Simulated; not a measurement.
Species: Ac V. Configuration: [Hg] 6p5.

All-electron calculation, Dirac Kohn-Sham, PBE, spin-unpolarised, spherical densities, finite nucleus; open shells fill j = l - 1/2 first; Fermi nuclear charge, rms radius 5.6697 fm. Program: a radial shooting solver on a logarithmic mesh with Libxc functionals.

Energy parts (hartree):
part                       energy
total                 -25770.5492
kinetic                30999.0792
electron-nucleus      -65896.1313
Hartree                 9575.8145
exchange-correlation    -449.3115

Orbitals (lengths in bohr, moments of r in powers of bohr; <r^-3> diverges for s and p1/2):
| orbital | occ. | eigenvalue (hartree) | <r> | <r^2> | <r^-3> | small-component weight |
|---|---|---|---|---|---|---|
| 1s1/2 | 2 | -3924.543 | 0.01434 | 0.0002874 | - | 1.18e-01 |
| 2s1/2 | 2 | -724.8514 | 0.05946 | 0.004257 | - | 2.76e-02 |
| 2p1/2 | 2 | -698.8028 | 0.04833 | 0.002951 | - | 2.77e-02 |
| 2p3/2 | 4 | -579.3866 | 0.05815 | 0.004120 | 31330 | 2.38e-02 |
| 3s1/2 | 2 | -181.6886 | 0.1547 | 0.02752 | - | 9.42e-03 |
| 3p1/2 | 2 | -169.7312 | 0.1455 | 0.02479 | - | 9.38e-03 |
| 3p3/2 | 4 | -142.4649 | 0.1632 | 0.03097 | 7660 | 8.22e-03 |
| 3d3/2 | 4 | -123.0856 | 0.1410 | 0.02335 | 1358 | 8.11e-03 |
| 3d5/2 | 6 | -117.4593 | 0.1463 | 0.02500 | 1065 | 7.81e-03 |
| 4s1/2 | 2 | -46.09835 | 0.3376 | 0.1288 | - | 3.37e-03 |
| 4p1/2 | 2 | -40.74319 | 0.3365 | 0.1290 | - | 3.27e-03 |
| 4p3/2 | 4 | -33.75857 | 0.3723 | 0.1575 | 1980 | 2.82e-03 |
| 4d3/2 | 4 | -25.10537 | 0.3709 | 0.1587 | 326.3 | 2.61e-03 |
| 4d5/2 | 6 | -23.81012 | 0.3819 | 0.1679 | 249.3 | 2.50e-03 |
| 4f5/2 | 6 | -12.47205 | 0.3760 | 0.1665 | 59.83 | 2.16e-03 |
| 4f7/2 | 8 | -12.14578 | 0.3816 | 0.1713 | 56.23 | 2.11e-03 |
| 5s1/2 | 2 | -10.88035 | 0.7149 | 0.5714 | - | 1.04e-03 |
| 5p1/2 | 2 | -8.86091 | 0.7476 | 0.6278 | - | 9.46e-04 |
| 5p3/2 | 4 | -7.29264 | 0.8273 | 0.7683 | 442.6 | 7.97e-04 |
| 5d3/2 | 4 | -4.33637 | 0.9423 | 1.009 | 58.46 | 6.13e-04 |
| 5d5/2 | 6 | -4.10835 | 0.9714 | 1.072 | 44.08 | 5.81e-04 |
| 6s1/2 | 2 | -2.70704 | 1.572 | 2.750 | - | 2.54e-04 |
| 6p1/2 | 2 | -2.12430 | 1.740 | 3.380 | - | 2.07e-04 |
| 6p3/2 | 3 | -1.84814 | 1.928 | 4.143 | 77.48 | 1.71e-04 |

The highest occupied level is 6p3/2 at -50.290 eV. The electron density at the nucleus is 4.846e+06 e/bohr^3. The density falls to 0.001 e/bohr^3 at r = 3.53 bohr. For comparison, the ionisation energy in NIST's Atomic Spectra Database is 55 eV (theoretical). In exact Kohn-Sham theory the highest level is minus the ionisation energy, but local and semilocal functionals leave it too shallow, through self-interaction and a potential that decays too fast; potentials with the right tail come closer.

Beside tabulated values, note that spin-unpolarised runs miss the spin-polarisation part of the exchange energy of open shells.

The calculation behind this took 0.21 s of wall time on one thread (processor not recorded).
